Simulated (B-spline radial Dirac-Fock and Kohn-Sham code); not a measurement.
**Auger decay of the 3s hole in Ds⁵⁺**

System: darmstadtium as Ds⁵⁺, configuration [Rn] 5f14 6d5 (predicted ground configuration).

The run's input, task.json:

```json
{"items": [{
  "Z": 110,
  "q": 5,
  "cfg": [[1, 0, 2], [2, 0, 2], [2, 1, 6], [3, 0, 2], [3, 1, 6], [3, 2, 10], [4, 0, 2], [4, 1, 6], [4, 2, 10], [4, 3, 14], [5, 0, 2], [5, 1, 6], [5, 2, 10], [5, 3, 14], [6, 0, 2], [6, 1, 6], [6, 2, 5]],
  "A": 282,
  "rrms": 6.0522,
  "do": ["binding", "quiet", "decay"],
  "holes": ["K", "L1", "L2", "L3", "M1", "M2", "M3", "M4", "M5", "N1", "N2", "N3", "N4", "N5", "N6", "N7"]
}]}
```

Command: `python xray_run.py task.json out`

The computed values come from an atomic code on a B-spline grid: one-electron (LDA, Dirac) transition rates at Dirac-Fock energies. Kinetic energies are configuration averages from the vacuum level; the two-hole energies are estimated from single-hole states.

```
transition  kinetic energy (eV)  width (meV)  share (%)
   M1-M3N2                116.7         1000        4.8
   M1-M2O4                128.7          271        1.3
   M1-M2O5                156.5          324        1.6
   M1-M4N1                641.9          590        2.8
   M1-M3N3                794.8          322        1.5
   M1-M5N1               1048.4          763        3.7
   M1-M3N5               1278.0          651        3.1
   M1-M4N3               1559.7          324        1.6
   M1-M3N6               1766.9         4040       19.4
   M1-M3N7               1800.6         4600       22.1
   M1-M5N3               1966.5          311        1.5
   M1-M5N5               2451.8          258        1.2
   M1-M3O6               2688.4          542        2.6
   M1-M3O7               2694.2          607        2.9
   M1-M5N6               2940.1          293        1.4
   M1-M5N7               2975.1          383        1.8
```

Coster-Kronig rates are the weakest part of this model and often come out 1.5 to 2.5 times too large. The listed channels hold 73 % of the non-radiative rate. Summed by principal shells, of 20.8 eV in all: MMN 71.3 %, MMO 16.1 %, MNN 6.9 %, MNO 2.6 %, MMP 2.5 %, MNP 0.3 %.
